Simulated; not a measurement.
Input (B97M-V/def2-TZVPD):

Input:
```yaml
crystal:
  periodic: [false, false, false]
  atoms:
    - {symbol: O, position_ang: [0.72648472, -0.37165007, 0.01184410]}
    - {symbol: O, position_ang: [-0.57788575, 0.41299156, -0.01217155]}
    - {symbol: H, position_ang: [-1.18879170, -0.33073200, 0.00261956]}
basis:
  gaussian:
    orbitals: def2-TZVPD
hamiltonian:
  xc: {name: B97M-V}
total_charge: -1
output: {forces: true}
```

End of the output:

```
integrals: 0.02 GiB planned
419 factors; their error is unknown
mean field: 0.19 GiB planned
mean field evaluation 1: about -4106.5478 eV, gradient 2.6e1 eV
mean field evaluation 2: about -4104.4671 eV, gradient 4.3e1 eV
mean field evaluation 4: about -4107.6757 eV, gradient 6.3e0 eV
mean field evaluation 8: about -4107.7511 eV, gradient 7.3e-3 eV
mean field evaluation 16: about -4107.7406 eV, gradient 2.8e-5 eV
mean field -4107.74057185 eV, -150.9566816890 hartree, gradient 2.8e-5 eV, S^2 0.000000; 0 other end points of the search recorded, 0 dependent functions left out
the calculation of the forces begins
reference -4107.74062269 eV, -150.9566835572 hartree; 9, 9 occupied and 80, 80 virtual orbitals, 419 factors
Total energy: -4107.74062269 eV, -150.9566835572 hartree
Atom 0 at     0.726485    -0.371650     0.011844 Å, force    -0.214130     0.136642    -0.004126 eV/Å
Atom 1 at    -0.577886     0.412992    -0.012172 Å, force     0.131039    -0.254519     0.006530 eV/Å
Atom 2 at    -1.188792    -0.330732     0.002620 Å, force     0.083091     0.117877    -0.002404 eV/Å
Dipole moment:    -0.583832    -0.008579    -0.002319 e Å
```
